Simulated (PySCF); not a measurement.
Structure elucidation problem

An unknown has the formula CH12O2Si4. Its calculated NMR data are:

¹H NMR (600 MHz, computed): δ 5.39 (t, 2H), 5.23 (s, 3H), 4.92 (s, 2H), 4.08 (t, 3H), -0.06 (m, 2H).

¹³C{¹H} NMR (computed): δ -5.8.

Calculated, not measured (PySCF 2.14.0 with density-fitted response routines): GIAO PBE0/pcSseg-1 shieldings, structure optimised with GFN2-xTB. Relativity neglected, averaged over atoms made equivalent by symmetry, fast rotation or ring inversion, no solvent, one computed conformer.

Referencing at the same level of theory: ¹H (σref 31.72), ¹³C (σref 186.93) against TMS.

Question: Which of these isomers gave the spectra?
A. C[SiH2][Si@@](O)([SiH3])O[SiH3]
B. [SiH3]C[SiH2]O[SiH2]O[SiH3]
C. CO[Si@](O)([SiH3])[SiH2][SiH3]

Answer: B. 

- Rings plus π bonds: 0.
- Carbon types of the structure: 1 × CH2, leaving 10 H on heteroatoms.
- δC -5.8: sp3 CH2 bonded to 2 Si; an electropositive neighbour leaves it electron-rich and shielded.
- δH 5.23: hydrogen on a silicon bonded to O.
- δH 4.92: hydrogen on a silicon bonded to 2 O.
- δH 4.08: hydrogen on a silicon bonded to C.
- δH -0.06: hydrogen on an sp3 CH2 bonded to 2 Si; an electropositive neighbour shields it, as in TMS itself.

The others: C[SiH2][Si@@](O)([SiH3])O[SiH3] has carbons computed at -10.8, with a different DEPT pattern; CO[Si@](O)([SiH3])[SiH2][SiH3] has carbons computed at 52.8, with a different DEPT pattern.

Shifts are as computed. Against solution values, carbons near 30 ppm lie about +3 ppm off and those near 130 ppm about +5 ppm. Of 1211 compounds with measured shifts, 218 miss one by over three times the rms of a fit or turn the order of signals round; such compounds aren't used in these exercises. Multiplicities follow the n + 1 count of equivalent neighbours, as no J values were calculated; m marks all less simple cases, F and P coupling included.

Time and hardware: 3 timed runs behind this (PBE0/pcSseg-1 NMR shielding; inputs of 19 atoms) took 29 to 46 s of wall time each, on one thread of Arm Neoverse V2 or Intel Xeon 6975P-C. The hosts were shared with other jobs.
